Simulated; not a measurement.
Results of a calculation; reference values are marked as such.
Species: the bohrium ion Bh4+. Configuration: [Rn] 5f14 6d3 (the NIST ground configuration).

Code: a radial shooting solver on a logarithmic mesh with Libxc functionals. Model: Dirac Kohn-Sham, LDA (Slater exchange, Perdew-Wang correlation), spin-unpolarised, spherical densities, point nucleus; open shells fill j = l - 1/2 first.

Energy parts (Ry):
part                        energy
total                  -83723.2138
kinetic                115645.3723
electron-nucleus      -228110.4581
Hartree                 29982.8197
exchange-correlation    -1240.9477

Orbitals (lengths in bohr, moments of r in powers of bohr; r(max) is where P^2 peaks):
orbital  occ.  eigenvalue (Ry)    r(max)      <r^2>   <1/r>
1s1/2       2        -12500.97  0.005889  0.0001636   169.6
2s1/2       2        -2486.977   0.03763   0.002348   44.57
2p1/2       2        -2406.806   0.02536   0.001553   44.27
2p3/2       4        -1788.580   0.03653   0.002706   27.21
3s1/2       2        -659.0533    0.1078    0.01543   15.73
3p1/2       2        -623.2275   0.09871    0.01363   15.56
3p3/2       4        -475.2532    0.1205    0.01963   11.01
3d3/2       4        -423.2125   0.09142    0.01444   10.92
3d5/2       6        -396.6021   0.09686    0.01598   10.19
4s1/2       2        -184.9426    0.2387    0.06974   6.701
4p1/2       2        -168.2590    0.2337    0.06834   6.565
4p3/2       4        -126.8722    0.2742    0.09310   5.010
4d3/2       4        -101.9488    0.2602    0.08916   4.843
4d5/2       6        -94.98260    0.2709    0.09637   4.582
4f5/2       6        -62.15051    0.2229    0.08414   4.361
4f7/2       8        -60.14185    0.2274    0.08735   4.264
5s1/2       2        -47.67664    0.4789     0.2751   3.076
5p1/2       2        -40.53957    0.4861     0.2894   2.953
5p3/2       4        -29.09485    0.5641     0.3937   2.348
5d3/2       4        -19.01428    0.5883     0.4568   2.137
5d5/2       6        -17.36558    0.6114     0.4964   2.027
6s1/2       2        -10.20506    0.9746      1.228   1.317
6p1/2       2         -7.86011     1.037      1.452   1.196
5f5/2       6         -5.81211    0.6808     0.7901   1.599
6p3/2       4         -5.76419     1.241      2.118  0.9453
5f7/2       8         -5.51000    0.6950     0.8332   1.555
6d3/2       3         -3.19792     1.532      3.575  0.7148
6d5/2       0         -3.02395     1.611      3.930  0.6770

The highest occupied level is 6d3/2 at -43.510 eV. The density falls to 0.001 e/bohr^3 at r = 3.37 bohr.

The calculation behind this needed 0.3 s on one thread (processor not recorded).
